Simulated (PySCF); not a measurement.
Members of one series of related molecules.

All values: CAM-B3LYP/def2-SVPD (PySCF) at GFN2-xTB geometries, gas phase, one conformer each. Core orbitals are frozen in the response; Δα² is half the sum of the squared differences of the principal polarisabilities.

Question: Rank by HOMO energy, lowest first.
A. `CC(=S)CO[SiH3]`
B. `CC(=O)OCO[SiH3]`
C. `C/N=C/CO[SiH3]`
D. `COCO[SiH3]`

Answer: B (-9.84 eV), D (-9.46 eV), C (-8.71 eV), A (-7.80 eV).

Question: Rank by polarisability anisotropy Δα, lowest first.
A. `[CH3:1][CH2:2][CH2:3][CH2:4][O:5][SiH3:6]` with C1–C2–C3–C4 179°, C2–C3–C4–O5 -64°, C3–C4–O5–Si6 173°
B. `[CH3:1][C:2](=[O:3])[O:4][CH2:5][O:6][SiH3:7]` with C1–C2–O4–C5 -178°, C2–O4–C5–O6 -79°, O4–C5–O6–Si7 71°
C. `[CH3:1][C:2](=[S:3])[CH2:4][O:5][SiH3:6]` with C1–C2–C4–O5 1°, C2–C4–O5–Si6 178°
D. `[CH3:1]/[N:2]=[CH:3]/[CH2:4][O:5][SiH3:6]` with N2–C3–C4–O5 -149°, C3–C4–O5–Si6 173°
E. `[CH3:1][O:2][CH2:3][O:4][SiH3:5]` with C1–O2–C3–O4 -65°, O2–C3–O4–Si5 -134°

Answer: E (1.99 Å³), B (2.44 Å³), A (2.74 Å³), D (5.00 Å³), C (5.65 Å³).

Question: Rank by HOMO–LUMO gap, highest first.
A. `C/N=C/CO[SiH3]`
B. `CC(=S)CO[SiH3]`
C. `CC(=O)OCO[SiH3]`
D. `COCO[SiH3]`

Answer: C (10.77 eV), D (10.46 eV), A (9.54 eV), B (6.86 eV).

All values together:

```tsv
SMILES	formula	μ (D)	HOMO (eV)	LUMO (eV)	α (Å³)	Δα (Å³)	electrons	α per electron (Å³)
COCO[SiH3]	C2H8O2Si	0.95	-9.46	1.00	8.97	1.99	50	0.179
CCCCO[SiH3]	C4H12OSi	0.98	-9.43	1.13	11.81	2.74	58	0.204
CC(=O)OCO[SiH3]	C3H8O3Si	1.92	-9.84	0.93	10.60	2.44	64	0.166
C/N=C/CO[SiH3]	C3H9NOSi	0.69	-8.71	0.83	11.34	5.00	56	0.203
CC(=S)CO[SiH3]	C3H8OSSi	2.58	-7.80	-0.94	13.09	5.65	64	0.205
```

Conformers: `[CH3:1][O:2][CH2:3][O:4][SiH3:5]` with C1–O2–C3–O4 -65°, O2–C3–O4–Si5 -134°; `[CH3:1][CH2:2][CH2:3][CH2:4][O:5][SiH3:6]` with C1–C2–C3–C4 179°, C2–C3–C4–O5 -64°, C3–C4–O5–Si6 173°; `[CH3:1][C:2](=[O:3])[O:4][CH2:5][O:6][SiH3:7]` with C1–C2–O4–C5 -178°, C2–O4–C5–O6 -79°, O4–C5–O6–Si7 71°; `[CH3:1]/[N:2]=[CH:3]/[CH2:4][O:5][SiH3:6]` with N2–C3–C4–O5 -149°, C3–C4–O5–Si6 173°; `[CH3:1][C:2](=[S:3])[CH2:4][O:5][SiH3:6]` with C1–C2–C4–O5 1°, C2–C4–O5–Si6 178°.

Timing: 5 timed runs behind this (TDDFT CAM-B3LYP/def2-SVPD; inputs of 13 to 18 atoms) took 20 to 88 s of wall time each (median 68 s), on one thread of various AMD EPYC, Arm Neoverse and Intel Xeon processors. The hosts were shared, so the times are rough.
